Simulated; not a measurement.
The gradient vanishes at this geometry of PH4 (point group C2v).

```xyz
5

P      0.0000     0.0000     0.1537
H      1.6074     0.0000     0.2757
H      0.0000     1.0782    -0.7703
H     -1.6074     0.0000     0.2757
H      0.0000    -1.0782    -0.7703
```
Charge 0, spin multiplicity 2.

Q: A frequency calculation with Hartree-Fock/6-31G, unrestricted follows. What does it show?

A: First-order saddle, 930i cm⁻¹. Vibrational wavenumbers (cm⁻¹): 930i, 814, 850, 1118, 1170, 1184, 1499, 2455, 2471. The lowest imaginary mode moves mainly H2, H4. Stepping along it and relaxing lowers the energy by 0.63 eV: it ends as separated H3P + H (closest contact H2···H3 3.9 Å), SMILES P.[H], and the point group is then Cs (shallow minimum of a very loose contact (lowest mode 21 cm⁻¹)). At the final point <S²> = 0.75. At the end point: Which piece holds the spin is not read from the run. At the end point: Distances between the pieces and their soft modes are only loosely converged.
